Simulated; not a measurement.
Values are calculated unless marked as measured or tabulated.
Task: The mean radii <r> (bohr) of the occupied orbitals of an atom or ion are listed with their occupations. Code: a radial shooting solver on a logarithmic mesh with Libxc functionals. Model: Dirac Kohn-Sham, exchange-only PBE, spin-unpolarised, spherical densities, finite nucleus; Fermi nuclear charge, rms radius of each element as measured or else 0.836 A^(1/3) + 0.57 fm.

orbital  occ.      <r>
1s1/2       2  0.01240
2s1/2       2  0.05117
2p1/2       2  0.04100
2p3/2       4  0.05208
3s1/2       2   0.1336
3p1/2       2   0.1249
3p3/2       4   0.1447
3d3/2       4   0.1243
3d5/2       6   0.1300
4s1/2       2   0.2880
4p1/2       2   0.2850
4p3/2       4   0.3226
4d3/2       4   0.3164
4d5/2       6   0.3272
4f5/2       6   0.3095
4f7/2       8   0.3146
5s1/2       2   0.5732
5p1/2       2   0.5869
5p3/2       4   0.6519
5d3/2       4   0.6881
5d5/2       3   0.7061

Name the element and its charge. Open shells, if any, fill j = l - 1/2 first.

Result: Z = 98, californium, charge +23: Cf23+ in [Xe] 4f14 5d7. The 1s radius gives Z: for a bare nucleus <r> = (2 gamma + 1)/(2Z) with gamma = sqrt(1 - (Z/c)^2), 0.01223 bohr for Z = 98, and screening makes it slightly larger (0.01240 here). The occupations add up to 75, and the charge is Z minus that.

Timing: the calculation behind this took 0.17 s on one thread (processor not recorded).
